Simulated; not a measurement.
Dispersion coefficients C6 (hartree bohr^6) between ground-configuration atoms and ions, from the Casimir-Polder integral (3/pi) of alpha_A(iw) alpha_B(iw). Method: scalar-relativistic Kohn-Sham, PBE, spin-polarised, spherical densities, finite nucleus; open shells are filled with parallel spins first (spin-orbit coupling, left out, can overturn this in heavy ions); Fermi nuclear charge, rms radius of each element as measured or else 0.836 A^(1/3) + 0.57 fm; computed with a radial shooting solver on a logarithmic mesh with Libxc functionals. Response by self-consistent Sternheimer equations with the Hartree and adiabatic LDA kernel, the relativistic mass of each level held fixed and spin-orbit coupling left out. For heavy and open-shell atoms this level of theory can miss by tens of per cent.

\begin{tabular}{lrrrrrrrr}
C6 & Be+ & Ra+ & Te3+ & Cs & O & S & Tb+ & Ir2+ \\ \hline
Be+ & 53.49 &  &  &  &  &  &  &  \\
Ra+ & 244.2 & 1137 &  &  &  &  &  &  \\
Te3+ & 43.69 & 212.6 & 54.86 &  &  &  &  &  \\
Cs & 543.5 & 2547 & 377.0 & 6937 &  &  &  &  \\
O & 25.52 & 123.8 & 31.68 & 220.8 & 18.36 &  &  &  \\
S & 79.98 & 376.1 & 86.68 & 711.1 & 50.46 & 145.7 &  &  \\
Tb+ & 175.8 & 816.8 & 153.4 & 1813 & 89.27 & 270.8 & 587.5 &  \\
Ir2+ & 46.37 & 229.3 & 61.45 & 398.5 & 35.41 & 94.87 & 165.5 & 69.47 \\
\end{tabular}

Static polarisabilities (bohr^3): Be+ ([He] 2s1) 20.47, Ra+ ([Rn] 7s1) 100.8, Te3+ ([Kr] 4d10 5s2 5p1) 10.34, Cs ([Xe] 6s1) 404.8, O ([He] 2s2 2p4) 6.102, S ([Ne] 3s2 3p4) 21.26, Tb+ ([Xe] 4f9 6s1) 69.98, Ir2+ ([Xe] 4f14 5d7) 10.66. The combination rule 2 Ca Cb / ((alpha_b/alpha_a) Ca + (alpha_a/alpha_b) Cb) gives 79.60 for S-Be+, against 79.98 from the integral.

Run times: 8 timed runs behind this needed 0.14 to 1.9 s of wall time each (median 1.3 s), on one thread (processor not recorded).
